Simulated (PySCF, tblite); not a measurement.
Isomers of C7H13ClOSi, one GFN2-xTB conformer each. Single-point energies are computed at PBE0/pcSseg-1 (PySCF, gas phase, no added dispersion term), electronic only.

```tsv
SMILES	GFN2-xTB relative energy (kJ/mol)
CCCC(=O)/C(Cl)=C\[SiH2]C	23.8
CCO[C@@H]1C=C[C@@H](Cl)[C@H]1[SiH3]	0.0
```

Conformers: `[CH3:1][CH2:2][CH2:3][C:4](=[O:5])/[C:6]([Cl:7])=[CH:8]\[SiH2:9][CH3:10]` with C1–C2–C3–C4 63°, C2–C3–C4–O5 -101°, C3–C4–C6–Cl7 5°, C6–C8–Si9–C10 178°; `[CH3:1][CH2:2][O:3][C@@H:4]1[CH:5]=[CH:6][C@@H:7]([Cl:8])[C@H:9]1[SiH3:10]` with C1–C2–O3–C4 -174°, C2–O3–C4–C5 -79°, O3–C4–C5–C6 -129°, C5–C6–C7–Cl8 -106°, C6–C7–C9–Si10 -145°, O3–C4–C9–C7 141°.

Q: What does PBE0/pcSseg-1 give for the same structures?

A: 
```json
{"SMILES": "CCCC(=O)/C(Cl)=C\\[SiH2]C", "PBE0/pcSseg-1 E (Eh)": "-1098.71822", "PBE0/pcSseg-1 (kJ/mol)": "0.0", "GFN2-xTB (kJ/mol)": "23.8", "point group": "C1"}
{"SMILES": "CCO[C@@H]1C=C[C@@H](Cl)[C@H]1[SiH3]", "PBE0/pcSseg-1 E (Eh)": "-1098.69152", "PBE0/pcSseg-1 (kJ/mol)": "70.1", "GFN2-xTB (kJ/mol)": "0.0", "point group": "C1"}
```

GFN2-xTB puts CCO[C@@H]1C=C[C@@H](Cl)[C@H]1[SiH3] lowest instead. As drawn, the lower has a C=O bond, which the higher lacks.

Q: Which frontier levels, dipoles and rotational constants go with these structures?

A: 
```json
{"SMILES": "CCCC(=O)/C(Cl)=C\\[SiH2]C", "HOMO (eV, PBE0/pcSseg-1)": "-7.65", "LUMO (eV)": "-2.31", "dipole (D)": "1.58", "A, B, C (MHz)": "1327, 607.3, 466.3"}
{"SMILES": "CCO[C@@H]1C=C[C@@H](Cl)[C@H]1[SiH3]", "HOMO (eV, PBE0/pcSseg-1)": "-7.52", "LUMO (eV)": "-0.51", "dipole (D)": "2.32", "A, B, C (MHz)": "1690, 576.0, 462.2"}
```

Q: What happens when harmonic zero-point energies from GFN2-xTB frequencies are added?

A: 
```csv
SMILES,ZPE (kJ/mol),electronic (kJ/mol),with ZPE (kJ/mol)
CCCC(=O)/C(Cl)=C\[SiH2]C,470.4,0.0,0.0
CCO[C@@H]1C=C[C@@H](Cl)[C@H]1[SiH3],467.7,70.1,67.3
```

The zero-point energies span 2.7 kJ/mol. The order is unchanged.

Q: As an exercise, what shares would exp(−E/RT) give at 2000 K from these electronic energies alone (no entropy, no degeneracies)?

A: RT = 16.629 kJ/mol: CCCC(=O)/C(Cl)=C\[SiH2]C 98.5 %, CCO[C@@H]1C=C[C@@H](Cl)[C@H]1[SiH3] 1.5 %.

Wall times with 23 atoms in the input: PBE0/pcSseg-1 NMR shielding in PySCF (2 runs), 1.8 to 1.9 min each. They ran on one thread of Arm Neoverse N1 or Arm Neoverse V2. The hosts were shared, so the times are rough.
